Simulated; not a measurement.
Exchange energies: the exact (Fock) value of the Kohn-Sham orbitals and density-functional approximations, in hartree. Species: Li [He] 2s1; Bi [Hg] 6p3; Be [He] 2s2; Ge4+ [Ar] 3d10; Br31+ [He] 2s2. Method: non-relativistic Kohn-Sham, exchange-only B88, spin-polarised, spherical densities, point nucleus; computed with a radial shooting solver on a logarithmic mesh with Libxc functionals. Every spin shell is full or empty, so the densities are truly spherical. Functionals are evaluated on that one density, not self-consistently.

| functional | Li | Bi | Be | Ge4+ | Br31+ |
|---|---|---|---|---|---|
| exact | -1.76993 | -366.084 | -2.65577 | -76.3113 | -28.0717 |
| LDA | -1.5307 | -352.34 | -2.3064 | -71.892 | -24.591 |
| PBEsol | -1.6723 | -359.54 | -2.5132 | -74.350 | -26.641 |
| revPBE | -1.7753 | -365.07 | -2.6645 | -76.216 | -28.145 |
| RPBE | -1.7808 | -365.19 | -2.6743 | -76.276 | -28.231 |
| PW86 | -1.7824 | -364.55 | -2.6760 | -76.432 | -28.286 |
| AM05 | -1.5849 | -353.03 | -2.3817 | -72.307 | -25.317 |
| SOGGA | -1.6690 | -359.52 | -2.5093 | -74.332 | -26.602 |
| B86b | -1.7669 | -366.01 | -2.6534 | -76.419 | -28.061 |
| APBE | -1.7789 | -366.89 | -2.6726 | -76.707 | -28.253 |
| SCAN | -1.7729 | -366.23 | -2.6512 | -76.526 | -27.942 |

Cost: 5 timed runs behind this took 0.12 to 0.47 s of wall time each (median 0.14 s), on one thread (processor not recorded).
